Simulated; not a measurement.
Computed with an electronic-structure code.

A structure relaxed at PBE0-D4/def2-TZVP, charge 0, multiplicity 1:

```xyz
27

C    -1.7673   -1.3493    1.0930
C    -1.0677   -0.2016    1.8038
C     0.3385    0.0534    1.3553
C     0.9642    1.3209    1.2771
C     2.3120    1.1396    0.8897
C     2.5225   -0.2387    0.7068
C     1.3083   -0.9079    0.9851
Hf    0.8831    0.4862   -1.0739
C     0.7934   -1.5399   -2.0027
Cl    2.3752    1.6854   -2.4961
O    -0.8804    1.1352   -1.4056
C    -2.1522    1.6846   -1.3459
H    -2.7757   -1.4892    1.4873
H    -1.8474   -1.1608    0.0201
H    -1.2296   -2.2906    1.2266
H    -1.0504   -0.4023    2.8817
H    -1.6476    0.7178    1.6826
H     0.4851    2.2680    1.4853
H     3.0370    1.9223    0.7231
H     3.4401   -0.7032    0.3749
H     1.1540   -1.9744    0.9254
H     1.7501   -2.0715   -1.9597
H     0.0313   -2.1987   -1.5746
H     0.5438   -1.3974   -3.0626
H    -2.9090    0.9222   -1.5607
H    -2.3566    2.1022   -0.3530
H    -2.2548    2.4877   -2.0830
```

(1) Give its formula and SMILES.

(2) Point group (tolerance 0.08 Å, 0.16 Å for H)?

(3) Summarise the bond lengths by kind.

Results:

(1) C9H15ClHfO, `CC[C@@]12[C@H]3[C@H]4[C@H]5[C@@H]1[Hf]4532([CH3])([Cl])[O]C`.

(2) C1.

(3) 7 × C–C 1.406 to 1.520 Å; 15 × C–H 1.079 to 1.098 Å; 6 × C–Hf 2.231 to 2.527 Å; 1 × Cl–Hf 2.385 Å; 1 × Hf–O 1.908 Å; 1 × C–O 1.387 Å.

Wall-clock time of a run on this molecule (27 atoms): PBE0-D4/def2-TZVP relaxation, 64 s. It ran on one NVIDIA H100 GPU, with 11 threads of AMD EPYC 7R13. The host was shared, so the time is rough. The program was a development build.
